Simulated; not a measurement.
Values are calculated unless marked as measured or tabulated.
All-electron atom: Po64+ in [Ar] 3d2 (the NIST ground configuration).

Code: a radial shooting solver on a logarithmic mesh with Libxc functionals. Model: non-relativistic Kohn-Sham, LB94 model potential, spin-polarised, spherical densities, point nucleus; open shells are filled with parallel spins first (spin-orbit coupling, left out, can overturn this in heavy ions); relativity is left out, which matters for an element this heavy.

Energy parts (hartree):
kinetic: 16327.7805
electron-nucleus: -34282.6399
Hartree: 1834.3950
(The LB94 potential has no energy functional, so no total or exchange-correlation energy is given.)

Orbitals (lengths in bohr, moments of r in powers of bohr; r(max) is where P^2 peaks):
orbital  occ.  eigenvalue (hartree)   r(max)      <r^2>  <1/r>
1s up       1             -3238.840  0.01196  0.0004327  83.49
1s down     1             -3238.859  0.01196  0.0004328  83.49
2s up       1             -692.8995  0.06460   0.006573  19.88
2s down     1             -692.8459  0.06459   0.006566  19.89
2p up       3             -675.9899  0.05005   0.004833  19.89
2p down     3             -675.9992  0.05005   0.004828  19.90
3s up       1             -277.0087   0.1699    0.03626  8.245
3s down     1             -276.4469   0.1700    0.03633  8.231
3p up       3             -270.0207   0.1587    0.03272  8.216
3p down     3             -269.4152   0.1588    0.03278  8.206
3d up       2             -258.7380   0.1222    0.02410  8.139
3d down     0             -258.1618   0.1220    0.02411  8.143
4s up       0             -148.6792   0.3340     0.1223  4.465
4s down     0             -148.4834   0.3343     0.1225  4.460
4p up       0             -145.6231   0.3258     0.1173  4.441
4p down     0             -145.4254   0.3261     0.1175  4.438

The highest occupied level is 3d up at -7040.6 eV. Spin moment in Bohr magnetons: 2. Summed over all electrons, <r^2> = 0.3603 bohr^2, which gives a Langevin (diamagnetic) susceptibility term of -0.285 x 10^-6 cm^3/mol. For comparison, the ionisation energy in NIST's Atomic Spectra Database is 7191 eV (theoretical). In exact Kohn-Sham theory the highest level is minus the ionisation energy; the functional's error, spin-orbit coupling or QED terms that a run lacks, the filling of open shells and the uncertainty of a tabulated value can all part the two. The spin density at the nucleus is 2.09 e/bohr^3 (1s 1.97, 2s -20.12, 3s 20.23).

The calculation behind this took 0.08 s of wall time on one thread (processor not recorded).
